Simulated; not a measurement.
The seaborgium ion Sg3+, configuration [Xe] 4f14 5d10 5f14 6s1 6p6 6d3 7p1 (not the ground configuration). Calculated with a radial shooting solver on a logarithmic mesh with Libxc functionals: scalar-relativistic Kohn-Sham, PBE, spin-unpolarised, spherical densities, point nucleus.

Unscreened Slater integrals over Kohn-Sham orbitals (eV).

F0(7p,7p): 7.6972
F2(7p,7p): 4.2844
F0(7p,6d): 9.0662
F2(7p,6d): 3.6030
G1(7p,6d): 1.8101
G3(7p,6d): 1.4764
F0(7p,5f): 9.9276
F2(7p,5f): 1.7222
G2(7p,5f): 0.43782
G4(7p,5f): 0.39809
F0(7p,6p): 9.5288
F2(7p,6p): 2.6536
G0(7p,6p): 0.46546
G2(7p,6p): 0.66287
F0(6d,6d): 13.088
F2(6d,6d): 7.0613
F4(6d,6d): 4.7538
F0(6d,5f): 16.190
F2(6d,5f): 5.0159
F4(6d,5f): 2.5535
G1(6d,5f): 2.0147
G3(6d,5f): 1.7181
G5(6d,5f): 1.3585
F0(6d,6p): 14.949
F2(6d,6p): 7.3762
G1(6d,6p): 8.2328
G3(6d,6p): 5.2020
F0(5f,5f): 28.982
F2(5f,5f): 14.649
F4(5f,5f): 9.6920
F6(5f,5f): 7.1694
F0(5f,6p): 21.324
F2(5f,6p): 8.8771
G2(5f,6p): 4.8085
G4(5f,6p): 3.7234
F0(6p,6p): 18.367
F2(6p,6p): 10.099

Derived for the open shells (J is the average intra-shell exchange parameter used in DFT+U). 6d: Racah B = F2/49 - 5 F4/441 = 0.09021 eV, C = 35 F4/441 = 0.3773 eV, C/B = 4.18, F4/F2 = 0.673, J = (F2 + F4)/14 = 0.8439 eV. 7p: J = F2/5 = 0.8569 eV.

Time and hardware: the calculation behind this took 0.28 s of wall time on one thread (processor not recorded).
